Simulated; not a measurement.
Reactions of C$_{2}$H$_{6}$BFO (`BC(F)OC`).

Program: an electronic-structure code. Geometries: PBE0-D4/def2-TZVP. ΔE: electronic, gas phase. CCSD(T)/CBS adds triple-zeta CCSD(T) − MP2 to the extrapolated MP2 energy (def2 sets, frozen cores). This one scheme is used for every species, atoms too. For atomizations the MP2-based limit and the directly extrapolated one differ by several kJ/mol either way, and by 10 to 25 for some Ge, Se and Sn compounds, so smaller differences from it don't rank the levels. Functionals use def2-TZVPP. Open shells (•) are unrestricted, without spin–orbit coupling. Spin–orbit coupling would lower the free atoms: a little for B, C, F, O. For Br outer-core shells are correlated without core-valence functions, so the limit isn't a true one: a few kJ/mol of doubt a bond, and 10 to 20 or more in all where bonds break to atoms. Scalar relativity is left out up to krypton. Each species was taken in one conformer, which may not be the lowest. Close contacts that the SMILES don't draw, and that count in the energies: Br···B 2.28 Å in `BC(F)Br`.

```tsv
reaction	ωB97M-V (kJ/mol)	ωB97X-V (kJ/mol)	MP2/CBS(def2) (kJ/mol)
`BC(F)OC` → `BOC` + `[CH]F`	200	212	221
`BC(F)OC` + NH₃ → `COC(N)F` + BH₃	7	5	11
`BC(F)OC` + HBr → `BC(F)Br` + CH₃OH	-18	-9	-29
`BC(F)OC` → B• + 2 C• + F• + 6 H• + O•	4116	4113	4171
```

(1) Give the CCSD(T)/CBS values in the same order. (Best estimate.)

Largest T1 diagnostic: 0.018, for `[CH]F`.

## Answers

(1) The program gave: 199, 11, -21, 4091 kJ/mol.

Wall times of runs on species here (2 to 11 atoms): PBE0-D4/def2-TZVPP single point (9 runs), 0.45 to 3.5 s each; B97M-V/def2-TZVPP single point (9 runs), 1.1 to 11 s each; PBE0-D4/def2-TZVP relaxation (9 runs), 2 to 39 s each; PBE0-D4/def2-TZVP vibrational analysis (9 runs), 3.5 s to 2 min each. They ran on 2 to 4 threads of various AMD EPYC, Arm Neoverse and Intel Xeon processors (where recorded). Some hosts were shared with other jobs. The program was a development build.
